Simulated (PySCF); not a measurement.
## A single-point calculation

[Pr(NCS)2]+ (singlet in the valence; each metal's 4f electrons, 2 of them, lie in its core potential, out of spins and levels). PySCF 2.14.0, RKS TPSS, Pr lcecp-1-SVP with ECP48, N def2-SVP, C def2-SVP, S def2-SVP; non-relativistic Hamiltonian with scalar-relativistic core potentials where named; density fitting; no spin-orbit coupling. Purpose: level TPSS.

```python
mol = gto.M(atom='''
Pr    -0.00000     0.00000    -1.31048
N      1.75456    -0.00000    -0.04511
C      2.66115    -0.00000     0.77162
S      3.82623    -0.00000     1.80292
N     -1.75456     0.00000    -0.04511
C     -2.66115     0.00000     0.77162
S     -3.82623     0.00000     1.80292''',
    basis={'Pr': 'lcecp-1-SVP', 'N': 'def2-SVP', 'C': 'def2-SVP', 'S': 'def2-SVP'},
    ecp={'Pr': 'lcecp-1-SVP'},
    charge=1, spin=0)
mf = dft.RKS(mol, xc='TPSS')
mf.grids.atom_grid = (75, 302)  # f atoms: unpruned, at least (60, 302)
mf = mf.density_fit()  # fitting sets: Pr AutoAux, N def2-universal-JKFIT, C def2-universal-JKFIT, S def2-universal-JKFIT
mf.conv_tol = 1e-08; mf.max_cycle = 55
mf.kernel(dm0)  # dm0: converged density of the relaxed state
mf.nuc_grad_method().kernel()
```

Run from Python with OMP_NUM_THREADS=2; the lines above give its settings. Where DIIS fails, smearing, a level shift and second-order steps follow.
It took 12 s on 2 threads of Arm Neoverse V1 (shared host), from an already converged density.

**Question.** Where do the frontier levels lie, over both spins?

**Answer.** HOMO -9.91 eV, LUMO -7.28 eV. The 4f levels lie in the core potential and are missing.

**Question.** What does the SCF print?

**Answer.** 
```
init E= -1014.54596533314
cycle= 1 E= -1014.54689576795  delta_E= -0.00093  |g|= 0.0729  |ddm|= 0.251
cycle= 2 E= -1014.53344044268  delta_E= 0.0135  |g|= 0.195  |ddm|= 0.353
cycle= 3 E= -1014.54805120138  delta_E= -0.0146  |g|= 0.0532  |ddm|= 0.293
cycle= 4 E= -1014.54882617517  delta_E= -0.000775  |g|= 0.00691  |ddm|= 0.0489
...
cycle= 7 E= -1014.54883949067  delta_E= -4.66e-07  |g|= 0.000163  |ddm|= 0.00145
cycle= 8 E= -1014.54883949955  delta_E= -8.88e-09  |g|= 1.65e-05  |ddm|= 0.000224
Extra cycle  E= -1014.54883949927  delta_E= 2.8e-10  |g|= 3.63e-05  |ddm|= 5.53e-05
converged SCF energy = -1014.54883949927
```

**Question.** What are the Mulliken charges and spins?

**Answer.** 
| atom | charge (e) | spin (e) |
| --- | --- | --- |
| Pr1 | 1.401 | 0.000 |
| N2 | -0.297 | 0.000 |
| C3 | 0.058 | 0.000 |
| S4 | 0.039 | 0.000 |
| N5 | -0.297 | 0.000 |
| C6 | 0.058 | 0.000 |
| S7 | 0.039 | 0.000 |
The spin of the 4f electrons in the core isn't counted.

**Question.** What forces act on the atoms (eV/Å)?

**Answer.** 
```
Pr   0.00  0.00 -0.52
N   -0.40  0.00 -0.37
C    0.24  0.00  0.21
S    0.47  0.00  0.41
N    0.40  0.00 -0.37
C   -0.24  0.00  0.21
S   -0.47  0.00  0.41
```
Forces carry noise of the integration grid, about 0.01 to 0.03 eV/Å.

The geometry was relaxed with PBE0 (Pr lcecp-1-SVP with ECP48, N def2-SVP, C def2-SVP, S def2-SVP).

An lcecp potential fixes the number of 4f electrons, so in runs with it no electron can move into or out of that shell.
